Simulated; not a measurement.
Reactions of CH3BFNO, SMILES `OC=NBF`.

Calculated with an electronic-structure code (gas phase, PBE0-D4/def2-TZVP geometries, no zero-point term in ΔE). CBS: MP2 limit from def2 TZ/QZ plus the TZ coupled-cluster correction, frozen cores. This one scheme is used for every species, atoms too. Double bonds are as drawn, so ΔE can hold a change between cis and trans. Functionals use def2-TZVPP. B3LYP here is the variant with VWN-RPA as its local correlation; programs differ in this. No spin–orbit coupling; open shells (•) take unrestricted orbitals. Spin–orbit coupling would lower the free atoms: a little for B, C, F, O. Bonds to Ga, Se are less sure, by a few kJ/mol each and by 10 to 20 or more in all where they break to atoms, as the def2 sets lack core-valence functions. Scalar relativity is left out up to krypton. Each species was taken in one conformer, which may not be the lowest.

```json
{"reaction": "`O/C=N/BF` + `C=C(N)[SiH3]` → `C=C([SiH3])NBF` + `N=CO`", "ωB97M-V (kJ/mol)": "-44", "B3LYP-D4 (kJ/mol)": "-38", "CCSD(T)/CBS(def2) (kJ/mol)": "-49"}
{"reaction": "`O/C=N/BF` + NH₃ → `N/C=N/BF` + H₂O", "ωB97M-V (kJ/mol)": "-9", "B3LYP-D4 (kJ/mol)": "-8", "CCSD(T)/CBS(def2) (kJ/mol)": "-12"}
{"reaction": "`O/C=N/BF` + `C1N[SiH2]1` → `FBC1N[SiH2]1` + `N=CO`", "ωB97M-V (kJ/mol)": "56", "B3LYP-D4 (kJ/mol)": "62", "CCSD(T)/CBS(def2) (kJ/mol)": "52"}
{"reaction": "`O/C=N/BF` → `OC1(F)BN1`", "ωB97M-V (kJ/mol)": "264", "B3LYP-D4 (kJ/mol)": "283", "CCSD(T)/CBS(def2) (kJ/mol)": "271"}
{"reaction": "`O/C=N/BF` → `FC1NBO1`", "ωB97M-V (kJ/mol)": "73", "B3LYP-D4 (kJ/mol)": "95", "CCSD(T)/CBS(def2) (kJ/mol)": "75"}
{"reaction": "`O/C=N/BF` → B• + C• + F• + 3 H• + N• + O•", "ωB97M-V (kJ/mol)": "3411", "B3LYP-D4 (kJ/mol)": "3408", "CCSD(T)/CBS(def2) (kJ/mol)": "3376"}
{"reaction": "`O/C=N/BF` + `C[Se][GaH2]` → `C[Se]BF` + `O/C=[N]/[GaH2]`", "ωB97M-V (kJ/mol)": "97", "B3LYP-D4 (kJ/mol)": "100", "CCSD(T)/CBS(def2) (kJ/mol)": "90"}
{"reaction": "`O/C=N/BF` + `C/N=C\\N` → `N/C=N/BF` + `C/N=C/O`", "ωB97M-V (kJ/mol)": "-15", "B3LYP-D4 (kJ/mol)": "-12", "CCSD(T)/CBS(def2) (kJ/mol)": "-13"}
{"reaction": "`O/C=N/BF` + H₂ → `C=NBF` + H₂O", "ωB97M-V (kJ/mol)": "-12", "B3LYP-D4 (kJ/mol)": "-12", "CCSD(T)/CBS(def2) (kJ/mol)": "-23"}
{"reaction": "`O/C=N/BF` + `C[SeH]` → `C[Se]BF` + `N=CO`", "ωB97M-V (kJ/mol)": "20", "B3LYP-D4 (kJ/mol)": "25", "CCSD(T)/CBS(def2) (kJ/mol)": "11"}
```

Largest T1 diagnostic: 0.016, for `O/C=[N]/[GaH2]`.

Wall-clock times of runs on species here (2 to 13 atoms): PBE0-D4/def2-TZVPP single point (19 runs), 0.05 to 4.3 s each; B3LYP-D4/def2-TZVPP single point (19 runs), 0.1 to 6.5 s each; B97M-V/def2-TZVPP single point (17 runs), 0.15 to 11 s each; PBE0-D4/def2-TZVP relaxation (19 runs), 0.15 to 43 s each; CCSD(T)/def2-TZVPP single point (19 runs), 0.1 s to 17 min each; PBE0-D4/def2-TZVP vibrational analysis (17 runs), 0.15 s to 2.6 min each. They ran on 2 to 4 threads of various AMD EPYC, Arm Neoverse and Intel Xeon processors (where recorded). Some hosts were shared, and the program was a development build.
